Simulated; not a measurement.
A set of 12 reactions (group exchange), with CCSD(T)/CBS values in kJ/mol:

| reaction | ΔE |
| --- | --- |
| `F[CH]([AlH2])[SiH3]` + `[O]1[AlH][SiH2]1` → `[SiH3][SiH]1[O][AlH]1` + `F[CH2][AlH2]` | -12.2 |
| `CCCBN` + `CC(C)C` → `CCCC(C)(C)C` + `BN` | 23.8 |
| `C[O][SnH2][S]C` + `O=C(O)O` → `C[O][SnH2][OH]` + `CSC(=O)O` | 50.4 |
| `C=C/N=C\[SeH]` + `O=CO[SiH3]` → `O=C([SeH])O[SiH3]` + `C=CN=C` | -1.1 |
| `CC[N](C)[GaH][CH3]` + `FCCF` → `CCC(F)CF` + `C[NH][GaH][CH3]` | -38.6 |
| `C[O][Y]([NH2])[NH2]` + `N[SiH](N)[SiH3]` → `C[Si](N)(N)[SiH3]` + `[NH2][Y]([NH2])[OH]` | -103.4 |
| `C[Se][Al]([Cl])[Cl]` + `ClBCl` → `C[Se]B(Cl)Cl` + `[Cl][AlH][Cl]` | 44.4 |
| `C[CH2][Ga]([Cl])[Cl]` + `COC(C)C` → `C[CH2][Ga]([Cl])[O]C(C)C` + `CCl` | 38.6 |
| `C[SiH2][AlH][F]` + `C/C(Cl)=C/CO` → `C[SiH2][AlH][CH2]O` + `C/C(Cl)=C/F` | 277.3 |
| `CC(C)[NH][GaH][F]` + `[CH3][GaH2]` → `[F][GaH][GaH2]` + `CNC(C)C` | 79.6 |
| `[CH3][GeH2][AlH][C]#N` + `BC` → `C[BH][GeH2][CH3]` + `N#[C][AlH2]` | 36.3 |
| `[SH][SnH2][SH]` + `CNC(O)F` → `[F][SnH2][SH]` + `CNC(O)S` | 17.4 |

Isolated molecules relaxed with PBE0-D4/def2-TZVP; ΔE leaves out vibrations. CCSD(T)/CBS is the MP2 limit (def2-TZVPP, def2-QZVPP) plus CCSD(T) − MP2 in def2-TZVPP, frozen cores. This one scheme is used for every species. Double bonds are as drawn, so ΔE can hold a change between cis and trans. DFT in def2-TZVPP. B3LYP here is the variant with VWN-RPA as its local correlation; programs differ in this. def2 core potentials past Kr. For Ga, Ge, Se, Sn, Y outer-core shells are correlated without core-valence functions, which leaves a few kJ/mol of doubt a bond. Scalar relativity is left out up to krypton. Each species was taken in one conformer, which may not be the lowest.

(1) Give the mean, mean absolute and largest difference (level minus CCSD(T)/CBS, kJ/mol) for: r2SCAN-D4, PBE0-D4, ωB97X-V, ωB97M-V, PBE, r2SCAN, PBE0, B3LYP, SCS-MP2/def2-TZVPP, CCSD(T)/def2-TZVPP, SCS-MP2/def2-QZVPP, HF/CBS(def2), MP2/CBS(def2), CCSD/CBS(def2). (An estimate is asked.)

The largest T1 diagnostic in the set is 0.016, for `[SiH3][SiH]1[O][AlH]1` (customary mark 0.02).

CCSD(T)/CBS is a level of theory with its own doubt, and the functionals carry their triple-zeta basis error, so these figures describe this set and don't rank the functionals.

## Answers

(1) The program gave:
```csv
level,mean,mean absolute,largest
r2SCAN-D4,0.1,4.3,-11.9
PBE0-D4,0.1,7.7,-18.0
ωB97X-V,-0.4,4.5,-14.5
ωB97M-V,-0.1,4.7,-13.6
PBE,-1.8,8.6,-24.6
r2SCAN,0.3,4.9,-11.9
PBE0,0.7,9.3,-19.9
B3LYP,0.8,8.1,-19.7
SCS-MP2/def2-TZVPP,1.8,2.4,5.9
CCSD(T)/def2-TZVPP,0.9,2.3,6.7
SCS-MP2/def2-QZVPP,1.3,2.6,7.3
HF/CBS(def2),6.8,12.8,22.3
MP2/CBS(def2),1.0,4.7,13.1
CCSD/CBS(def2),1.0,1.9,3.5
```

Wall-clock times of runs on species here (4 to 23 atoms): PBE0-D4/def2-TZVPP single point (48 runs), 0.65 to 13 s each on 2 to 4 threads, plus one NVIDIA H100 GPU for 7 of the runs; wB97X-V/def2-TZVPP single point (48 runs), 1.8 to 30 s each on 2 to 4 threads, plus one NVIDIA H100 GPU for 7 of the runs; MP2/def2-QZVPP single point (40 runs), 5.5 to 82 s each on 2 to 4 threads, plus one NVIDIA H100 GPU for 8 of the runs; PBE0-D4/def2-TZVP vibrational analysis (33 runs), 9 s to 7 min each on 2 to 4 threads. They ran on various AMD EPYC, Arm Neoverse and Intel Xeon processors (where recorded). Some hosts and some GPUs were shared, and the program was a development build.
